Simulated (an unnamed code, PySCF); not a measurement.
C$_{7}$H$_{7}$O (SMILES COc1cc[c]cc1), doublet, geometry from GFN2-xTB. Base run: CCSD(T)/STO-3G run with PySCF.

The PySCF input:
```python
from pyscf import gto, scf, cc

mol = gto.M(
    atom='''
C    -2.55992014   -0.06325843   -0.90598104
O    -1.33245146   -0.74520567   -0.97831893
C    -0.27054711   -0.25461167   -0.27213638
C     0.91374126   -0.98457946   -0.39316129
C     2.05723722   -0.57915270    0.27987066
C     1.96833945    0.54532303    1.04998010
C     0.84048150    1.29138561    1.20143484
C    -0.30987339    0.88386454    0.52460604
H    -3.24617313   -0.62589548   -1.53707612
H    -2.94847022   -0.03967976    0.11760281
H    -2.47595001    0.95986048   -1.28733095
H     0.91863447   -1.86461753   -1.01761871
H     2.97291804   -1.14252228    0.18703150
H     0.81367348    2.17490708    1.82099995
H    -1.21177379    1.46576733    0.63526541
''',
    basis='sto-3g',
    spin=1,
    verbose=3,
)

mf = scf.UHF(mol)
mf.kernel()

mycc = cc.CCSD(mf)
mycc.kernel()
et = mycc.ccsd_t()
print('E(CCSD(T)) = %.10f' % (mycc.e_tot + et))
```

The same geometry, method and basis name were run in the unnamed code and PySCF, at each program's defaults and at the settings that a row names. The base is PySCF at its defaults. Differences at the defaults can come from grids, fitting, cores and function types together. The rows with settings made alike still differ; the cause (another SCF solution, basis table, core potential or functional code) wasn't traced.

```json
[
 {"code and settings": "PySCF, defaults (exact integrals, spherical functions, all electrons correlated)", "ΔE vs base (µEh)": "0.0", "basis functions": "47", "E (Eh)": "-340.17497", "SCF cycles": "16", "SCF-reference dipole (D)": "1.17", "outcome": "converged"},
 {"code and settings": "unnamed code, defaults (factorised integrals, spherical functions, frozen core)", "ΔE vs base (µEh)": "8935", "basis functions": "47", "E (Eh)": "-340.16604", "SCF cycles": "-", "SCF-reference dipole (D)": "-", "outcome": "another SCF solution"},
 {"code and settings": "PySCF, frozen core", "ΔE vs base (µEh)": "2975", "basis functions": "47", "E (Eh)": "-340.17200", "SCF cycles": "16", "SCF-reference dipole (D)": "1.17", "outcome": "converged"},
 {"code and settings": "unnamed code, high accuracy, frozen core", "ΔE vs base (µEh)": "8896", "basis functions": "47", "E (Eh)": "-340.16608", "SCF cycles": "-", "SCF-reference dipole (D)": "-", "outcome": "another SCF solution"}
]
```

A guess, shift, damping, solver or small numerical setting can't move a converged solution much, so rows marked as another SCF solution ended in a different state.

Open shells are given as the SCF converged; they aren't shown to be the lowest states, and a large step between rows can be another state.

The unnamed code warned in this series: the method lies far from an estimate of full CI.
